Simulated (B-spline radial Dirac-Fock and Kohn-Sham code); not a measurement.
## Internal conversion coefficients of Rg at 18.4 keV

Z = 111 (roentgenium), transition energy 18.4 keV. These are calculated numbers from a radial finite-basis atomic code; the model is a Dirac-Hartree-Slater potential of the neutral atom with a Latter tail (no hole, which puts coefficients of high multipoles low close above an edge), finite nucleus with surface currents. The K shell is not open to conversion at this energy. Subshells that would emit electrons below 1 keV are left out.

Input of the calculation (task.json; shells as n, l, electrons):

```json
{"items": [{
  "Z": 111,
  "q": 0,
  "cfg": [[1, 0, 2], [2, 0, 2], [2, 1, 6], [3, 0, 2], [3, 1, 6], [3, 2, 10], [4, 0, 2], [4, 1, 6], [4, 2, 10], [4, 3, 14], [5, 0, 2], [5, 1, 6], [5, 2, 10], [5, 3, 14], [6, 0, 2], [6, 1, 6], [6, 2, 10], [7, 0, 1]],
  "A": 282,
  "rrms": 6.0522,
  "do": "conversion",
  "gamma": [18.4],
  "edges": {"M1": 10181.9, "M2": 9717.98, "M3": 7206.49, "M4": 6457.88, "M5": 6022.15, "N1": 2901.13, "N2": 2670.86, "N3": 1955.09, "N4": 1590.48, "N5": 1473.1, "N6": 993.06, "N7": 958.4, "O1": 745.87, "O2": 642.37, "O3": 438.08, "O4": 285.31, "O5": 255.99, "O6": 75.68, "O7": 69.52, "P1": 132.18, "P2": 95.04}
}]}
```

Run with: `python xray2_run.py task.json out`

| subshell | electron energy (keV) | E3 | E5 | M2 | M4 | M5 |
| --- | --- | --- | --- | --- | --- | --- |
| M1 | 8.22 | 31700 | 7.73e+06 | 161000 | 2.79e+08 | 4.96e+09 |
| M2 | 8.68 | 4.61e+06 | 4.49e+09 | 7370 | 3.41e+06 | 5.01e+07 |
| M3 | 11.19 | 2.88e+06 | 2.49e+09 | 98400 | 1.52e+10 | 9.74e+11 |
| M4 | 11.94 | 737000 | 1.32e+11 | 2330 | 1.04e+08 | 6.10e+09 |
| M5 | 12.38 | 1.61e+06 | 1.25e+11 | 44.5 | 6.56e+09 | 1.98e+12 |
| total |  | 1.46e+07 | 4.55e+11 | 384000 | 3.34e+10 | 4.83e+12 |

Question: For a pure M5 transition, what fraction of decays emits a photon?

Answer: 1/(1 + α) = 2.07e-13 with the total α = 4.83e+12; the total includes the outer subshells that are not listed.
